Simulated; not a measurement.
```yaml
crystal:
  periodic: [false, false, false]
  atoms:
    - {symbol: C, position_ang: [2.232706, 0.382675, -0.347545]}
    - {symbol: C, position_ang: [-0.648367, 1.797641, -0.303950]}
    - {symbol: C, position_ang: [-1.557506, -1.744881, 0.423343]}
    - {symbol: Ge, position_ang: [0.430261, 0.314553, 0.388144]}
    - {symbol: N, position_ang: [-0.249490, -1.343028, -0.031378]}
    - {symbol: H, position_ang: [0.439118, 0.381024, 1.933289]}
    - {symbol: H, position_ang: [2.735919, 1.315651, -0.053875]}
    - {symbol: H, position_ang: [2.202204, 0.343584, -1.447163]}
    - {symbol: H, position_ang: [2.827311, -0.467121, 0.016956]}
    - {symbol: H, position_ang: [-0.237678, 2.763092, 0.029582]}
    - {symbol: H, position_ang: [-1.686600, 1.725115, 0.053184]}
    - {symbol: H, position_ang: [-0.659631, 1.787447, -1.404536]}
    - {symbol: H, position_ang: [-0.055488, -1.646126, -0.980569]}
    - {symbol: H, position_ang: [-1.688224, -2.837623, 0.337936]}
    - {symbol: H, position_ang: [-1.672646, -1.500038, 1.492497]}
    - {symbol: H, position_ang: [-2.411880, -1.271956, -0.105936]}
basis:
  gaussian: {orbitals: cc-pVTZ-rifit}
total_charge: 1
magnetization: {spin_polarized: true, initial_magnetization: 1}
hamiltonian: {xc: {name: PBE0}}
scf: {omitted_lower_state_checks: [starts]}
output: {forces: true}
```

```sh
$ dft run in.yaml --threads 4 --pin off --events-out ev --progress --plain --max-ram 4787MiB
```

Does this run fit into the memory that it is given?

No. It has 820 basis functions, and the program plans for 10 GiB where 5 GiB are given.

Run time: the calculation behind this (16 atoms in its input) lasted 3.7 s of wall time on 4 threads of Arm Neoverse V1. The host was shared with other jobs. The program was a development build.
